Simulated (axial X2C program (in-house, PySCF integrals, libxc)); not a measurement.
## LiRf: a run with one poor setting

All values were computed with an axial X2C code built on PySCF integrals. Spin-free means the one-electron spin-free X2C Hamiltonian. Basis: Rf dyall-v2z [12s14p10d8f], Li dyall-v2z [6s6p] (cores contracted in-house); Gaussian nuclei, density fitting, unrestricted open shells. Masses: Rf 267 u (mass number), Li 7.016 u.

One setting of this run was spoiled on purpose, so its numbers are not properties of LiRf. Level: MP2, scalar-relativistic; state M_S = 3/2, Λ = 0 (beyond evenly filled blocks: σα, π+α, π-α).

```
R (Å)  E − E(lowest point) (eV)
2.784                    0.0271
2.870                    0.0059
2.970                    0.0000
3.071                    0.0084
```

27 electrons were correlated into 85 virtual spinors.

Question: Which setting was spoiled?
A. virtual space cut too low
B. integration grid too coarse
C. too few iterations allowed
D. density fitting set too sparse
E. an excited determinant was followed

Answer: A. Virtual space cut too low: only virtuals below 1 hartree against the usual 25.

Run times: of two timed runs behind this (inputs of 2 atoms; 1 unconverged or failed), the shorter lasted 6.1 s of wall time and the longer 3.6 min, on one thread (processor not recorded).
